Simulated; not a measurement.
A nudged elastic band was laid between two geometries of GeH₄O (6 atoms, charge 0, multiplicity 1).

Method: RKS PBE0-D4/def2-mTZVP.

```
movable images  : 7
climbing image  : yes
spring          : 5.0 eV/Å²
optimiser       : quadratic models (default)
start path      : through a guess of the saddle point
force threshold : 0.05 eV/Å
iteration limit : 60
end points      : relaxed
```

Image 0:

```xyz
6
Properties=species:S:1:pos:R:3
Ge 0.317 -0.018 0.052
O 0.660 -0.113 1.803
H -0.138 -0.174 2.339
H 1.702 0.054 -0.599
H -0.515 1.242 -0.261
H -0.453 -1.273 -0.408
```

Image 8:

```xyz
6
Properties=species:S:1:pos:R:3
Ge 0.036 0.293 -0.788
O 1.058 0.160 1.201
H 0.417 -0.270 1.783
H 1.787 -0.467 1.110
H -1.085 1.114 0.001
H -0.639 -1.110 -0.380
```

Problem. What changes between the two ends?

Solution. Bonds broken: Ge1–H4. Bonds formed: O2–H4.

Problem. What energy profile does the band end with?

Solution. It converged. The highest image is number 5 of 0 to 8, 2.62 eV above the first end and 1.39 eV above the last; the last end lies 1.23 eV above the first. Beside the main top the profile has a ripple of under 15 meV (maxima at images 1, 5), which may be a very shallow well or noise. Neighbouring images differ by up to 1.3 eV, so the band resolves the path poorly. A vibrational analysis at the climbing image gives one clearly imaginary mode, 1500i cm⁻¹: a first-order saddle point. The orbitals stay closed-shell, which can raise the energy where a bond breaks towards radicals; this wasn't checked here.

```tsv
image	path coordinate (Å)	energy (eV)	Ge1–H4 (Å)	O2–H4 (Å)
0	0.00	0.00	1.53	2.62
1	0.50	0.01	1.54	2.67
2	0.99	0.01	1.54	2.74
3	1.49	0.19	1.53	2.45
4	1.98	1.36	1.53	1.92
5	2.48	2.62	1.64	1.38
6	3.06	1.48	2.18	0.98
7	3.64	1.24	2.67	0.96
8	4.22	1.23	2.69	0.97
```

Problem. What is the geometry of the highest image?

Solution. 
```xyz
6
Properties=species:S:1:pos:R:3
Ge 0.173 0.036 -0.350
O 0.736 0.205 1.597
H 0.637 -0.648 2.043
H 1.565 -0.012 0.514
H -0.713 1.294 -0.543
H -0.825 -1.157 -0.335
```

Time of the run: 2.3 min on 1 thread of Intel(R) Xeon(R) CPU @ 2.60GHz (Ice Lake), on a shared host, peak memory 0.16 GiB.
